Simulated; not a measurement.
Results of a calculation; reference values are marked as such.
Ionisation ladder of ruthenium, from Ru22+ to Ru43+. Each ion is in the ground configuration listed by NIST, and IE = E(next ion) - E(this ion), with E = 0 for the bare nucleus. Level of theory: scalar-relativistic Kohn-Sham, r2SCAN, spin-polarised, spherical densities, finite nucleus; open shells are filled with parallel spins first (spin-orbit coupling, left out, can overturn this in heavy ions); meta-GGA in the generalised Kohn-Sham scheme; Fermi nuclear charge, rms radius 4.4809 fm (a radial shooting solver on a logarithmic mesh with Libxc functionals).

| species | configuration | IE, Delta-SCF (eV) | <r> HOMO (bohr) | IE, NIST (eV) | kind | error (eV) |
|---|---|---|---|---|---|---|
| Ru22+ | [Ar] 3d4 | 1052.0 | 0.336 | 1048 | theory | +4.0 |
| Ru23+ | [Ar] 3d3 | 1117.0 | 0.332 | 1115 | theory | +2.0 |
| Ru24+ | [Ar] 3d2 | 1183.1 | 0.327 | 1187 | theory | -3.9 |
| Ru25+ | [Ar] 3d1 | 1250.1 | 0.323 | 1253 | theory | -2.9 |
| Ru26+ | [Ar] | 1461.2 | 0.355 | 1447 | semi-emp. | +14.2 |
| Ru27+ | [Ne] 3s2 3p5 | 1521.1 | 0.352 | 1507 | semi-emp. | +14.4 |
| Ru28+ | [Ne] 3s2 3p4 | 1580.0 | 0.350 | 1577 | semi-emp. | +3.0 |
| Ru29+ | [Ne] 3s2 3p3 | 1665.7 | 0.345 | 1659 | semi-emp. | +6.7 |
| Ru30+ | [Ne] 3s2 3p2 | 1728.2 | 0.343 | 1743 | semi-emp. | -14.8 |
| Ru31+ | [Ne] 3s2 3p1 | 1789.6 | 0.340 | 1794 | semi-emp. | -4.4 |
| Ru32+ | [Ne] 3s2 | 1944.2 | 0.349 | 1949 | semi-emp. | -4.8 |
| Ru33+ | [Ne] 3s1 | 2013.7 | 0.346 | 2013.0 | semi-emp. | +0.6 |
| Ru34+ | [Ne] | 4809.0 | 0.124 | 4758 | semi-emp. | +51.0 |
| Ru35+ | [He] 2s2 2p5 | 4981.9 | 0.123 | 4939 | semi-emp. | +42.9 |
| Ru36+ | [He] 2s2 2p4 | 5150.2 | 0.122 | 5136 | semi-emp. | +14.2 |
| Ru37+ | [He] 2s2 2p3 | 5405.3 | 0.120 | 5330 | semi-emp. | +75.3 |
| Ru38+ | [He] 2s2 2p2 | 5586.9 | 0.119 | 5647 | semi-emp. | -60.1 |
| Ru39+ | [He] 2s2 2p1 | 5763.6 | 0.118 | 5861 | semi-emp. | -97.4 |
| Ru40+ | [He] 2s2 | 6135.4 | 0.136 | 6137 | semi-emp. | -1.6 |
| Ru41+ | [He] 2s1 | 6315.6 | 0.136 | 6311.7 | theory | +3.8 |
| Ru42+ | [He] | 26284 | 0.0332 | 26229.9 | theory | +54.0 |
| Ru43+ | 1s1 | 27058 | 0.0329 | 27033.6 | theory | +24.4 |

Reference values: NIST Atomic Spectra Database (exp. = measured, semi-emp. = semi-empirical, theory = theoretical value adopted there). Errors are taken from the NIST values before rounding. The ionisation energy per charge of the ion left behind rises most, in proportion, at Ru42+ ([He]), from 150.37 to 611.25 eV. Against the entries that are not theoretical the mean signed error is +0.1 % and the largest -1.7 %. Open shells are spherical and high-spin; term and fine-structure splittings are not resolved.

Timing: 22 timed runs behind this needed 0.02 to 0.12 s of wall time each (median 0.08 s), on one thread (processor not recorded).
